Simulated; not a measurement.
Task: Predict a relaxed structure of Al(CN)3 (AlC₃N₃), charge 0, singlet, at PBE-D4/def2-SVP.

Result: 
```xyz
7

Al    0.000    0.001    0.001
C    -0.455   -1.863   -0.028
N    -0.739   -3.003   -0.050
C     0.757    0.779    1.582
N     1.223    1.254    2.551
C    -0.302    1.084   -1.552
N    -0.485    1.748   -2.505
```
Point group D3h (tolerance 0.1 Å). This is one stationary point.

Timing: the PBE-D4/def2-SVP relaxation behind this (7 atoms in its input) took 2.6 s (wall time) on 4 threads of Arm Neoverse V1. The host was shared, so the time is rough. The program was a development build.
